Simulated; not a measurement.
Reactions of C4H8Sn (`C#C[CH](C)[SnH3]`).

Program: an electronic-structure code. Geometries: PBE0-D4/def2-TZVP. ΔE: electronic, gas phase. CCSD(T)/CBS is the MP2 limit (def2-TZVPP, def2-QZVPP) plus CCSD(T) − MP2 in def2-TZVPP, frozen cores. This one scheme is used for every species. DFT in def2-TZVPP. def2 core potentials past Kr. For I, Sn outer-core shells are correlated without core-valence functions, which leaves a few kJ/mol of doubt a bond. One conformer a species, not always the lowest.

| reaction | CCSD(T)/CBS(def2) (eV) |
| --- | --- |
| `C#C[CH](C)[SnH3]` + H–F → `C#C[CH](F)[SnH3]` + CH₄ | 0.71 |
| `C#C[CH](C)[SnH3]` + `FBF` → `F[B](F)[SnH3]` + `C#CCC` | ? |
| `C#C[CH](C)[SnH3]` + `OCS` → `C#CSCO` + `C[CH2][SnH3]` | ? |
| `C#C[CH](C)[SnH3]` + H₂O → `C[CH](O)[SnH3]` + `C#C` | ? |
| `C#C[CH](C)[SnH3]` + `O[SiH3]` → `[SiH3][O][SnH3]` + `C#CCC` | -0.55 |
| `C#C[CH](C)[SnH3]` + CH₃NH₂ → `C[NH][SnH3]` + `C#CCC` | -0.06 |
| `C#C[CH](C)[SnH3]` + H₂ → `C#CCC` + `[SnH4]` | -0.33 |
| `C#C[CH](C)[SnH3]` + `COC(=O)O` → `C#COC(=O)OC` + `C[CH2][SnH3]` | 1.20 |
| `C#C[CH](C)[SnH3]` + `CC=O` → `C[C](=O)[SnH3]` + `C#CCC` | 0.10 |
| `C#C[CH](C)[SnH3]` + HI → `[SnH3][I]` + `C#CCC` | -1.38 |

Q: Fill in the missing values. (An estimate is asked.)

A: Computed: `C#C[CH](C)[SnH3]` + `FBF` → `F[B](F)[SnH3]` + `C#CCC`: -0.01 eV; `C#C[CH](C)[SnH3]` + `OCS` → `C#CSCO` + `C[CH2][SnH3]`: +0.10 eV; `C#C[CH](C)[SnH3]` + H₂O → `C[CH](O)[SnH3]` + `C#C`: +0.90 eV.

Largest T1 diagnostic: 0.015, for `C[C](=O)[SnH3]`.

Wall-clock times of runs on species here (2 to 13 atoms): PBE0-D4/def2-TZVPP single point (25 runs), 0.05 to 4 s each on 2 to 4 threads, plus one NVIDIA H100 GPU for one of the runs; PBE0-D4/def2-TZVP vibrational analysis (21 runs), 0.15 s to 2.8 min each on 2 to 4 threads. They ran on various AMD EPYC, Arm Neoverse and Intel Xeon processors (where recorded). Some hosts and some GPUs were shared, so the times are rough. The program was a development build.
